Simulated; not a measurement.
The numbers below are computed, except where a source is named.
Species: Bk. Configuration: [Hg] 5f9 6p5 7s2 6d1 (not the ground configuration). Level of theory: scalar-relativistic Kohn-Sham, r2SCAN, spin-polarised, spherical densities, finite nucleus; open shells are filled with parallel spins first (spin-orbit coupling, left out, can overturn this in heavy ions); meta-GGA in the generalised Kohn-Sham scheme; Fermi nuclear charge, rms radius 5.82 fm (estimated from 0.836 A^(1/3) + 0.57 fm) (a radial shooting solver on a logarithmic mesh with Libxc functionals).

Local quantities along the radius. ELF = 1/(1 + alpha^2) is the electron localisation function; alpha = (tau - tau_W)/tau_unif compares the Pauli kinetic energy density with that of the uniform gas (summed over spins); r v_xc is r times the local exchange-correlation potential of spin up (hartree bohr, multiplicative part alone). tau is taken from the large components.

r (bohr)	ELF	alpha	r v_xc
0.0007229	1.000	0.01737	-0.1654
0.001004	1.000	0.02028	-0.1952
0.001404	0.999	0.02483	-0.2352
0.001965	0.999	0.03223	-0.2857
0.002728	0.998	0.04478	-0.3452
0.003817	0.995	0.06931	-0.4159
0.005342	0.985	0.1222	-0.4956
0.007415	0.943	0.2462	-0.5823
0.01038	0.754	0.5707	-0.6294
0.01452	0.413	1.192	-0.5587
0.02032	0.364	1.321	-0.6939
0.02821	0.623	0.7783	-0.9150
0.03947	0.744	0.5868	-1.067
0.05523	0.502	0.9968	-1.038
0.07667	0.378	1.282	-1.062
0.1073	0.681	0.6842	-1.498
0.1501	0.516	0.9684	-1.394
0.2084	0.378	1.282	-1.433
0.2916	0.715	0.6317	-1.877
0.4081	0.416	1.185	-1.431
0.5665	0.463	1.076	-1.562
0.7928	0.606	0.8065	-1.691
1.109	0.432	1.148	-1.536
1.54	0.499	1.001	-1.444
2.155	0.311	1.488	-1.091
3.016	0.193	2.047	-0.9223
4.186	0.482	1.037	-0.8158
5.858	0.444	1.119	-0.6396
8.197	0.049	4.420	-0.3105
11.38	0.000	51.49	-0.09504

On this mesh the ELF has minima near r = 0.017, 0.065, 0.18, 0.48, 1.1, 3.0 bohr, which separate the shells, and maxima near 0.039 (0.74), 0.13 (0.69), 0.29 (0.71), 0.67 (0.64), 1.5 (0.50), 5.0 (0.54).

The calculation behind this needed 0.46 s of wall time on one thread of Arm Neoverse N1. The host was shared, so the time is rough.
